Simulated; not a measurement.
Input (PBE0/def2-TZVP):

Input:
```yaml
crystal:
  periodic: [false, false, false]
  atoms:
    - {symbol: Ge, position_ang: [-0.10821585, 0.27256027, -0.13785400]}
    - {symbol: O, position_ang: [-1.22851902, -0.99397578, -0.04157921]}
    - {symbol: F, position_ang: [1.47678438, -0.08556918, 0.52710684]}
basis:
  gaussian:
    orbitals: def2-TZVP
hamiltonian:
  xc: {name: PBE0}
magnetization: {spin_polarized: true, initial_magnetization: 1}
relax: {f_tol: 0.003, max_steps: 100}
```

End of the output:

```
reference -61271.75919112 eV, -2251.6956187837 hartree; 25, 24 occupied and 85, 86 virtual orbitals, 708 factors
relax step   5: F+E_penalty+E_count = -61271.75917351 eV  Δ(F+E_penalty+E_count) = -2.215e-5 eV  max|allowed force component| = 1.420e-3 eV/Å  Δτ_max = 0.0010 Å  (38 SCF iters, accepted)
integrals: 0.03 GiB planned
708 factors; their error is unknown
mean field: 0.46 GiB planned
mean field evaluation 64: about -61271.4708 eV, gradient 1.1e-1 eV
mean field evaluation 96: about -61271.7354 eV, gradient 2.1e0 eV
mean field -61271.75917351 eV, -2251.6956181365 hartree, gradient 1.4e-5 eV, S^2 0.762097; 4 other end points of the search recorded, 0 dependent functions left out
the calculation of the forces begins
reference -61271.75919112 eV, -2251.6956187837 hartree; 25, 24 occupied and 85, 86 virtual orbitals, 708 factors
Total energy: -61271.75919112 eV, -2251.6956187837 hartree
Atom 0 at    -0.104774     0.251090    -0.128700 Å, force    -0.001420    -0.000101    -0.000439 eV/Å
Atom 1 at    -1.230886    -0.982652    -0.046593 Å, force     0.000266     0.000319    -0.000030 eV/Å
Atom 2 at     1.475710    -0.075423     0.522966 Å, force     0.001154    -0.000218     0.000468 eV/Å
Dipole moment:     0.110209     0.473656    -0.139543 e Å
```

It need not be the lowest isomer of its formula.
